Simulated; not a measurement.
Reactions of B2H5NSi (`BN1B[SiH2]1`).

Calculated with an electronic-structure code (gas phase, PBE0-D4/def2-TZVP geometries, no zero-point term in ΔE). CCSD(T)/CBS adds triple-zeta CCSD(T) − MP2 to the extrapolated MP2 energy (def2 sets, frozen cores). This one scheme is used for every species. Functionals use def2-TZVPP. For As, Se outer-core shells are correlated without core-valence functions, which leaves a few kJ/mol of doubt a bond. Scalar relativity is left out up to krypton. Each species was taken in one conformer, which may not be the lowest. Close contacts that the SMILES don't draw, and that count in the energies: Cl···B 2.28 Å in `B[SiH2][SiH2]Cl`.

```tsv
reaction	CCSD(T)/CBS(def2) (kJ/mol)
`BN1B[SiH2]1` + `[SiH3]C[AsH2]` → `B[AsH]C[SiH3]` + `B1N[SiH2]1`	62
`BN1B[SiH2]1` + `[CH3][AlH][S]C` → `[BH2][AlH][S]C` + `CN1B[SiH2]1`	?
`BN1B[SiH2]1` + `C=CS` → `BSC=C` + `B1N[SiH2]1`	-21
`BN1B[SiH2]1` + `CSCO` → `BSCO` + `CN1B[SiH2]1`	?
`BN1B[SiH2]1` + `[OH][AlH][OH]` → `B[O][AlH][OH]` + `B1N[SiH2]1`	-53
`BN1B[SiH2]1` + `CC(O)[SeH]` → `B[Se]C(C)O` + `B1N[SiH2]1`	-25
`BN1B[SiH2]1` + `C[O][AlH][NH2]` → `B[O][AlH][NH2]` + `CN1B[SiH2]1`	-97
`BN1B[SiH2]1` + `C[SiH2][SiH2]Cl` → `B[SiH2][SiH2]Cl` + `CN1B[SiH2]1`	172
`BN1B[SiH2]1` + `[CH3][AlH2]` → `[BH2][AlH2]` + `CN1B[SiH2]1`	182
`BN1B[SiH2]1` + `COCN` → `BNCOC` + `B1N[SiH2]1`	?
```

Question: Fill in the missing values. (Best estimate.)

Answer: the program gave: `BN1B[SiH2]1` + `[CH3][AlH][S]C` → `[BH2][AlH][S]C` + `CN1B[SiH2]1`: +183.3 kJ/mol; `BN1B[SiH2]1` + `CSCO` → `BSCO` + `CN1B[SiH2]1`: +6.5 kJ/mol; `BN1B[SiH2]1` + `COCN` → `BNCOC` + `B1N[SiH2]1`: -56.6 kJ/mol.

Largest T1 diagnostic: 0.014, for `B1N[SiH2]1`.

Wall times of runs on species here (6 to 13 atoms): PBE0-D4/def2-TZVPP single point (23 runs), 0.45 to 8.5 s each; PBE0-D4/def2-TZVP vibrational analysis (17 runs), 11 s to 7.8 min each. They ran on 2 to 4 threads of various AMD EPYC, Arm Neoverse and Intel Xeon processors (where recorded). Some hosts were shared with other jobs. The program was a development build.
